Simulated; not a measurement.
Input (wB97X/def2-TZVPD):

Input:
```yaml
crystal:
  periodic: [false, false, false]
  atoms:
    - {symbol: Ca, position_ang: [-0.21082395, 0.26719848, 0.34195618]}
    - {symbol: F, position_ang: [0.02685121, 1.03586140, -1.54920287]}
    - {symbol: F, position_ang: [0.44164646, -1.62963580, 0.78930026]}
basis:
  gaussian:
    orbitals: def2-TZVPD
hamiltonian:
  xc: {name: wB97X}
total_charge: -1
magnetization: {spin_polarized: true, initial_magnetization: 1}
```

Output:

```
WARN dft: RAYON_NUM_THREADS=1 ignored (pool sized by the plan → 1); use --threads N
Functional definition: wB97X
integrals: 0.06 GiB planned
768 factors; their error is unknown
integrals: 0.09 GiB planned
220 factors; integrals over basis functions are off by at most 1.2e-4 eV
mean field: 0.65 GiB planned
mean field evaluation 1: about -23877.2777 eV, gradient 7.6e0 eV
mean field evaluation 2: about -23877.8892 eV, gradient 2.5e0 eV
mean field evaluation 4: about -23878.0698 eV, gradient 1.2e0 eV
mean field evaluation 8: about -23878.1066 eV, gradient 6.4e-2 eV
mean field evaluation 16: about -23878.1298 eV, gradient 2.8e-4 eV
mean field -23878.12982590 eV, -877.5050859241 hartree, gradient 5.1e-5 eV, S^2 0.750353; 1 other end points of the search recorded, 0 dependent functions left out
reference -23878.12983411 eV, -877.5050862259 hartree; 20, 19 occupied and 96, 97 virtual orbitals, 768 factors
Total energy: -23878.12983411 eV, -877.5050862259 hartree
```
